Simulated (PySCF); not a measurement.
CH₅AlO₂, charge +1, doublet, geometry from GFN2-xTB (such geometries of metal compounds can be far from the true shape) (a state made from the parent by changing its charge; the spin is typed, not shown lowest).

The PySCF input:
```python
from pyscf import gto, scf, dft
import numpy

mol = gto.Mole()
mol.atom = '''
    Al    0.176190    0.165852    0.012091
    C    -1.366116   -1.292596   -0.090206
    H    -0.953402   -2.126593   -0.656196
    H    -2.074841   -0.656325   -0.625228
    H    -1.632320   -1.550040    0.933671
    O    -0.339862    1.480498   -0.806676
    H    -0.114749    2.364355   -1.094006
    O     1.418113   -0.421205    0.862892
    H     2.055540   -0.906229    1.376082
'''
mol.basis = 'aug-cc-pvdz'
mol.charge = 1
mol.spin = 1
mol.verbose = 4
mol.build()
print('smallest overlap eigenvalue', numpy.linalg.eigvalsh(mol.intor('int1e_ovlp'))[0])

mf = dft.UKS(mol)
mf.xc = 'pbe'
mf = mf.density_fit(auxbasis='def2-universal-jkfit')
mf.kernel()
```

Q: Estimate the number of basis functions that DF-PBE/aug-cc-pVDZ (PySCF) returns for this input.

A: 141

Q: What is the computed Mulliken (on the basis functions themselves) charges in atom order (DF-PBE/aug-cc-pVDZ)?

A: Al1 1.70, C2 0.41, H3 -0.05, H4 -0.05, H5 -0.07, O6 -0.60, H7 0.09, O8 -0.54, H9 0.12

Q: Give the HOMO energy at the level DF-PBE/aug-cc-pVDZ.

A: -13.02 eV

Q: Predict the <S^2> from DF-PBE/aug-cc-pVDZ.

A: 0.753

Q: Give the total energy at the level DF-PBE/aug-cc-pVDZ.

A: -433.411200 Ha

These values belong to the state on which the SCF converged, which isn't shown to be the lowest.
